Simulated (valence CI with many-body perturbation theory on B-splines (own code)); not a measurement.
## Level structure of At LXV

Calculated by configuration interaction combined with many-body perturbation theory (CI+MBPT): three valence electrons over a frozen Dirac-Fock core [Ar], a basis of 7 s, 7 p, 8 d, 6 f, 4 g, 1 h functions for each j, with the one-electron correlation potential Σ1 (screened to all orders), the two-electron term Σ2, the three-electron term Σ3, Breit, model QED; selected single and double excitations, second order for the rest, scaled by the run's own slope (own B-spline code, finite nucleus).

The last digits are not significant, and no measured levels were compared; by estimate large intervals hold to a few tenths of a per cent, small ones and those within an open d or f shell to about a per cent. Excitations out of the core, of the other parity, are not computed and may begin above about 280 eV (a cautious bound); beyond it only levels of the ground parity were kept, without lifetimes. Only levels of the ground parity were solved; by the run's estimate the other parity begins above the list, which can be wrong where configurations are misplaced.

Levels 1 to 19 of 19, with energies above the lowest level, (3d3/2^3) J=3/2. "Leading %" is the weight of the configuration and term that name the level; weights of strongly mixed levels are sums over their largest components and can fall short. In the jj column 3d3/2^4 stands for four electrons in 3d with j = 3/2. Lifetimes count E1, E2, E3, M1 and M2 decay at the calculated energies, and are blank where another channel may lead or the interval is too uncertain; long ones can be off by a factor of two.

| No. | Configuration | Term | J | E (eV) | Leading % | g | Lifetime | Leading jj |
| --- | --- | --- | --- | --- | --- | --- | --- | --- |
| 1 | 3d3 | 2D | 3/2 | 0.00 | 42 | 0.742 |  | 3d3/2^3 (100 %) |
| 2 | 3d3 | 4F | 5/2 | 132.17 | 79 | 1.052 | 37.9 ns | 3d3/2^2 3d5/2 (100 %) |
| 3 | 3d3 | 4P | 3/2 | 139.37 | 38 | 1.147 | 48.2 ns | 3d3/2^2 3d5/2 (100 %) |
| 4 | 3d3 | 2H | 9/2 | 143.14 | 49 | 1.018 |  | 3d3/2^2 3d5/2 (100 %) |
| 5 | 3d3 | 2G | 7/2 | 144.19 | 51 | 1.023 | 66.4 μs | 3d3/2^2 3d5/2 (99 %) |
| 6 | 3d3 | 4P | 1/2 | 145.86 | 56 | 1.769 | 131 ns | 3d3/2^2 3d5/2 (100 %) |
| 7 | 3d3 | 2D | 5/2 | 175.30 | 50 | 1.200 | 560 ns | 3d3/2^2 3d5/2 (99 %) |
| 8 | 3d3 | 4F | 7/2 | 274.21 | 71 | 1.126 | 22.5 ns | 3d3/2 3d5/2^2 (100 %) |
| 9 | 3d3 | 4F | 9/2 | 279.81 | 48 | 1.121 |  | 3d3/2 3d5/2^2 (99 %) |
| 10 | 3d3 | 4P | 3/2 | 286.56 | 40 | 1.087 |  | 3d3/2 3d5/2^2 (100 %) |
| 11 | 3d3 | 2P | 1/2 | 290.08 | 56 | 1.537 |  | 3d3/2 3d5/2^2 (100 %) |
| 12 | 3d3 | 2H | 11/2 | 290.55 | 100 | 1.074 |  | 3d3/2 3d5/2^2 (100 %) |
| 13 | 3d3 | 4P | 5/2 | 291.02 | 44 | 1.314 |  | 3d3/2 3d5/2^2 (99 %) |
| 14 | 3d3 | 2F | 7/2 | 302.14 | 75 | 1.072 |  | 3d3/2 3d5/2^2 (99 %) |
| 15 | 3d3 | 2F | 5/2 | 302.98 | 47 | 1.074 |  | 3d3/2 3d5/2^2 (99 %) |
| 16 | 3d3 | 2D | 3/2 | 328.09 | 84 | 0.850 |  | 3d3/2 3d5/2^2 (99 %) |
| 17 | 3d3 | 2G | 9/2 | 422.36 | 47 | 1.165 |  | 3d5/2^3 (100 %) |
| 18 | 3d3 | 2P | 3/2 | 439.19 | 45 | 1.157 |  | 3d5/2^3 (99 %) |
| 19 | 3d3 | 2D | 5/2 | 451.12 | 57 | 1.166 |  | 3d5/2^3 (99 %) |

The ionisation energy to 3d2 3F_2 of the next ion comes out as 7231.1 eV (NIST: 7230 ± 24 eV (theoretical)). All 19 levels together are meant to be complete up to 279.77 eV.

The calculation behind this took 13 s (wall time) on one thread of Intel Xeon at 2.3 GHz. The host was shared with other jobs, which can slow a run.
